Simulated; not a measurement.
Final energies of [Zn(SH)]+ ([SH][Zn+]) in kcal/mol relative to the state "singlet", each level at its own relaxed geometry (unnamed code in def2-TZVP; correlated levels with the program's default frozen cores; open shells unrestricted; singlets unrestricted at r2SCANh, unrestricted at CAM-B3LYP, restricted at MP2, restricted at CCSD(T)). An optimiser finds the nearest stationary point, so a lower structure may exist.

The multiplicity alone is fixed; the levels may sit in different spatial states of the open shells.

CCSD(T) started from a stationary point reached with r2SCANh/def2-TZVP; MP2 started from a stationary point reached with r2SCANh/def2-TZVP, and so inherits that basin.

The structure taken as zero, at frozen-core CCSD(T)/def2-TZVP:

```xyz
3

Zn    -0.8867    -1.0049    -0.7247
S     -0.0108     0.8401    -0.0084
H      0.8975     0.1647     0.7331
```
Charge +1, spin multiplicity 1.

```tsv
state	ends at CCSD(T) as	r2SCANh	CAM-B3LYP	MP2	CCSD(T)
singlet	bonds of the start (Cs)	0.0	0.0	0.0	0.0
triplet	bonds of the start (Cs)	20.9	20.8	27.2	?
```

Q: Estimate the withheld CCSD(T) energies.

A: 
- triplet, CCSD(T): 25.3

Frozen core orbitals: 10, fewer than the noble-gas cores hold.
